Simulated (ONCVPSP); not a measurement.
## Building the ONCV potential for hydrogen (H) (Wu-Cohen, scalar-relativistic).

The input file (ONCVPSP 4.0.1):

```
# ATOM AND REFERENCE CONFIGURATION
# atsym  z   nc   nv     iexc    psfile
  H 1.00    0    1  -118130      upf
#
#   n    l    f
    1    0    1.00
#
# PSEUDOPOTENTIAL AND OPTIMIZATION
# lmax
    1
#
#   l,   rc,      ep,       ncon, nbas, qcut
    0    1.30    0.00    4    8    6.40
    1    1.10    0.12    3    7    7.60
#
# LOCAL POTENTIAL
# lloc, lpopt,  rc(5),   dvloc0
    4    5    0.70    1.00
#
# VANDERBILT-KLEINMAN-BYLANDER PROJECTORs
# l, nproj, debl
    0    2    0.90
    1    2    3.50
#
# MODEL CORE CHARGE
# icmod, fcfact, rcfact
    0    0.00    0.00
#
# LOG DERIVATIVE ANALYSIS
# epsh1, epsh2, depsh
   -2.00    5.00    0.02
#
# OUTPUT GRID
# rlmax, drl
    6.00    0.01
#
# TEST CONFIGURATIONS
# ncnf
    1
# nvcnf
#   n    l    f
    1
    1    0    0.50
#
```

Command:

```bash
oncvpsp.x < H.dat > H.out
```

Output (shortened: citation, most of the input echo, consistency checks and plot data are left out):

```
ONCVPSP  (Optimized Norm-Conservinng Vanderbilt PSeudopotential)
scalar-relativistic version 4.0.1

#   n    l    f        energy (Ha)
    1    0    1.00    -2.3399212E-01

Reference configufation results
  iterations    19
  all-electron total energy (Ha)   -4.52212119D-01

Begin loop to  construct optimized pseudo wave functions
and semi-local pseudopoentials for all angular momenta

   Wellstate for l =  0  n =  2
     eigenvalue =   0.6660
     asymptotic potential =   1.1660
     half-point radius =  3.4234

Calculating optimized projector #   1

 for l=   0

    Fraction of norm inside rc  0.437795
    Optimizing pswf for qcut=   6.39 a_B^-1,  ecut=  20.41 Ha
    Residual kinetic energy error=  3.42D-05 Ha

    Energy error per electron        Cutoff
         Ha          eV             Ha
         0.01000     0.27211        7.06
         0.00100     0.02721       12.81
         0.00010     0.00272       17.91
         0.00001     0.00027       50.54

Calculating optimized projector #   2

 for l=   0

    Fraction of norm inside rc  0.198055
    Optimizing pswf for qcut=   6.39 a_B^-1,  ecut=  20.41 Ha
    Residual kinetic energy error=  5.44D-05 Ha

    Energy error per electron        Cutoff
         Ha          eV             Ha
         0.01000     0.27211        7.77
         0.00100     0.02721       13.83
         0.00010     0.00272       19.04
         0.00001     0.00027       33.07

   Wellstate for l =  1  n =  2
     eigenvalue =   0.1200
     asymptotic potential =   0.6200
     half-point radius =  8.4905

   Wellstate for l =  1  n =  4
     eigenvalue =   3.6200
     asymptotic potential =   4.1200
     half-point radius =  3.0143

Calculating optimized projector #   1

 for l=   1

    Fraction of norm inside rc  0.007286
    Optimizing pswf for qcut=   7.59 a_B^-1,  ecut=  28.82 Ha
    Residual kinetic energy error=  5.95D-08 Ha

    Energy error per electron        Cutoff
         Ha          eV             Ha
         0.01000     0.27211        0.76
         0.00100     0.02721        2.17
         0.00010     0.00272        5.62
         0.00001     0.00027       12.42

Calculating optimized projector #   2

 for l=   1

    Fraction of norm inside rc  0.106560
    Optimizing pswf for qcut=   7.59 a_B^-1,  ecut=  28.82 Ha
    Residual kinetic energy error=  9.98D-06 Ha

    Energy error per electron        Cutoff
         Ha          eV             Ha
         0.01000     0.27211        7.48
         0.00100     0.02721       13.19
         0.00010     0.00272       21.86
         0.00001     0.00027       28.81

Construct Vanderbilt / Kleinmman-Bylander projectors

B matrix Hermiticity error, ll=   0
   1   2    1.5788E-05

  Orthonormal projector coefficients -1.4542E+00 -5.1223E-01

B matrix Hermiticity error, ll=   1
   1   2   -1.2436E-05

  Orthonormal projector coefficients -7.0700E-01 -2.2435E-01

Pseudoatom total energy   -0.451634

Diagnostic tests using Vanderbilt-Kleinman-Bylander pseudopotentials
  1 or more projectors used as specified by nproj input data

   l    rcore       rmatch      e in        delta e   norm test  slope test

   0   1.3047798   1.3443958  -0.2339921  -0.0000015   1.0000092   1.0000188
   0   1.3047798   1.3443958   0.6660079  -0.0000002   1.0000390   1.0000390

   1   1.1035545   1.1370608   0.1200000  -0.0000216   1.0000347   1.0000347
   1   1.1035545   1.1370608   3.6200000   0.0000043   1.0001126   1.0001126

 Testing for bound ghosts
   n   l    E NL Schr. Eq   E Basis Diag.   E Cutoff

   1   0       -0.233994       -0.206528    153.25

 Testing for highly-localized positive-energy ghosts
       l    <radius>/rc     E Basis Diag.   E Cutoff

Test configuration 0

   n   l     f        eae           eps        diff
   1   0  1.0000   -0.23399212   -0.23399358   -1.46D-06

    Total energies and differences
      AE_ref= -4.52212119D-01  AE_tst= -4.52212119D-01  dif=  0.00D+00
      PS_ref= -4.51633766D-01  PS_tst= -4.51633766D-01  dif= -2.78D-16
      PSP excitation error=  2.78D-16

Test configuration 1

   n   l     f        eae           eps        diff
   1   0  0.5000   -0.45890391   -0.45835120    5.53D-04

    Total energies and differences
      AE_ref= -4.52212119D-01  AE_tst= -2.80123270D-01  dif=  1.72D-01
      PS_ref= -4.51633766D-01  PS_tst= -2.79654521D-01  dif=  1.72D-01
      PSP excitation error=  1.10D-04
```

The run took about 1.1 s on one core of a shared server CPU.
